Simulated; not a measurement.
He, 2 electrons, occupied as [He] (the NIST ground configuration).

All-electron calculation, scalar-relativistic Kohn-Sham, revPBE, spin-unpolarised, spherical densities, finite nucleus; Gaussian nuclear charge, rms radius 1.6755 fm. Program: a radial shooting solver on a logarithmic mesh with Libxc functionals.

Energy parts (Ry):
| part | energy |
|---|---|
| total | -5.81620 |
| kinetic | 5.74265 |
| electron-nucleus | -13.49639 |
| Hartree | 4.06622 |
| exchange-correlation | -2.12867 |

Orbitals (lengths in bohr, moments of r in powers of bohr; r(max) is where P^2 peaks):
orbital  occ.  eigenvalue (Ry)  r(max)
1s          2         -1.16086  0.5594

The highest occupied level is 1s at -15.794 eV. The density falls to 0.001 e/bohr^3 at r = 2.55 bohr. The electron density at the nucleus is 3.715 e/bohr^3 (large components only).

Run time: the run behind this took 0.02 s of wall time on one thread (processor not recorded).
